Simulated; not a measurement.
Trial structure: CH6Si3, drawn as [SiH3][C@H]1[Si][SiH2]1.

```xyz
10

Si     1.3971     0.3229     0.1926
Si    -0.8402    -1.6071     1.0933
Si    -1.6829     0.1661    -0.0751
C     -0.0749    -0.7057    -0.3235
H      1.1170     1.0126     1.4616
H      1.6804     1.3200    -0.8499
H      2.5654    -0.5532     0.3625
H     -1.5218     1.4890     0.5480
H     -2.6385    -0.1563    -1.1450
H     -0.0016    -1.2884    -1.2645
```
Charge 0, spin multiplicity 1.

Level of theory: PBE0/def2-TZVP, restricted as run.

After 23 energy evaluations the energy has fallen by 53.7 kJ/mol and it rearranges. Against the intended bonding: Newly counted as bonds: Si1–Si2 (3.09 → 2.53 Å), Si2–H5 (3.29 → 1.76 Å). The end point (C1): minimum.

Final geometry:
```xyz
10

Si     1.3518     0.1819     0.0779
Si    -0.4306    -1.0568     1.3776
Si    -1.5569     0.2867    -0.1493
C     -0.0632    -0.7099    -0.5953
H      0.7983     0.1803     1.6040
H      1.4854     1.6455    -0.1265
H      2.6641    -0.5009     0.1325
H     -1.4576     1.7517    -0.3756
H     -2.8455    -0.2721    -0.6253
H      0.0542    -1.5065    -1.3200
```

Another start of this set ends 13.19 kJ/mol lower at this level (C1[Si][SiH2][SiH2]1; C1). Bonds are judged by distance (1.2 times the sum of covalent radii, 1.32 for bridging hydrogen, 1.5 where pieces are held stiffly; atoms across a flat four-ring of two O, N, S or halogen bridges, and doubly bridged s-block atoms, are not joined).
